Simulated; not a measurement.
trans-NiH2(CO)2 (C₂H₂NiO₂), relaxed as a singlet with RKS PBE-D4/def2-SVP, starting from the GFN2-xTB geometry. Force threshold 0.02 eV/Å.

Start:

```xyz
7

Ni    0.001    0.003   -0.008
H    -1.410    0.293    0.310
C     0.450    1.526    0.601
O     0.749    2.536    1.013
H     1.412   -0.288   -0.327
C    -0.450   -1.525   -0.601
O    -0.751   -2.545   -0.987
```

```csv
step,energy (eV),largest force component (eV/Å),SCF passes
1,-47221.1882,2.751,28
2,-47221.3156,0.743,33
3,-47221.3397,0.216,33
4,-47221.3405,0.012,34
```

Force components are those of the run's own axes.

End:

```xyz
7

Ni    0.000    0.003   -0.008
H    -1.444    0.300    0.317
C     0.464    1.573    0.621
O     0.770    2.603    1.039
H     1.445   -0.294   -0.335
C    -0.464   -1.574   -0.619
O    -0.771   -2.612   -1.014
```

By distances, no bond broke or formed. The bond that changes most is Ni1–C6, from 1.70 to 1.75 Å (atoms count from 1).

No frequencies were taken in this run, so the end may be a saddle point.

Hardware: 2 threads of Intel Xeon Platinum 8375C on a shared host. Wall time 9.5 s.
